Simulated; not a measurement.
Reactions of C4H7Al (`C=C[C](=C)[AlH2]`).

Calculated with an electronic-structure code (gas phase, PBE0-D4/def2-TZVP geometries, no zero-point term in ΔE). CBS: MP2 limit from def2 TZ/QZ plus the TZ coupled-cluster correction, frozen cores. This one scheme is used for every species, atoms too. Double bonds are as drawn, so ΔE can hold a change between cis and trans. Functionals use def2-TZVPP. B3LYP here is the variant with VWN-RPA as its local correlation; programs differ in this. Open shells (•) are unrestricted, without spin–orbit coupling. Spin–orbit coupling would lower the free atoms: a little for Al, C. Elements past krypton have def2 core potentials. Bonds to I, Te are less sure, by a few kJ/mol each and by 10 to 20 or more in all where they break to atoms, as the def2 sets lack core-valence functions. One conformer a species, not always the lowest.

```tsv
reaction	B3LYP-D4 (kJ/mol)	ωB97M-V (kJ/mol)
`C=C[C](=C)[AlH2]` + `ClCCI` → `[AlH2][CH2]CI` + `C=CC(=C)Cl`	4	6
`C=C[C](=C)[AlH2]` → `CC1=[C]([AlH2])C1`	92	79
`C=C[C](=C)[AlH2]` + H₂Te → `C=CC(=C)[TeH]` + `[AlH3]`	41	45
`C=C[C](=C)[AlH2]` + `C=CCOCF` → `C=CC[O][AlH2]` + `C=CC(=C)CF`	-146	-144
`C=C[C](=C)[AlH2]` → `C[C]1([AlH2])C=C1`	175	156
`C=C[C](=C)[AlH2]` + `CC(N)=S` → `CC(=S)[NH][AlH2]` + `C=CC=C`	-90	-85
`C=C[C](=C)[AlH2]` + `C=C(F)N[SiH3]` → `C=C(F)[NH][AlH2]` + `C=CC(=C)[SiH3]`	-51	-49
`C=C[C](=C)[AlH2]` → Al• + 4 C• + 7 H•	4668	4666
`C=C[C](=C)[AlH2]` + `N/C(O)=N\[SiH3]` → `N/C(O)=[N]\[AlH2]` + `C=CC(=C)[SiH3]`	-40	-37
`C=C[C](=C)[AlH2]` + `[SiH3]OCCCl` → `[AlH2][O]CCCl` + `C=CC(=C)[SiH3]`	-49	-46
```

Task: Give the CCSD(T)/CBS values in the same order. (Estimate.)

Result: Computed: 8, 88, 36, -147, 164, -90, -51, 4654, -38, -47 kJ/mol.

Largest T1 diagnostic: 0.018, for Al•.

Wall times of runs on species here (3 to 13 atoms): PBE0-D4/def2-TZVPP single point (22 runs), 0.25 to 4.4 s each; PBE0-D4/def2-TZVP vibrational analysis (7 runs), 1.5 s to 3.1 min each. They ran on 2 to 4 threads of various AMD EPYC, Arm Neoverse and Intel Xeon processors (where recorded). Some hosts were shared with other jobs. The program was a development build.
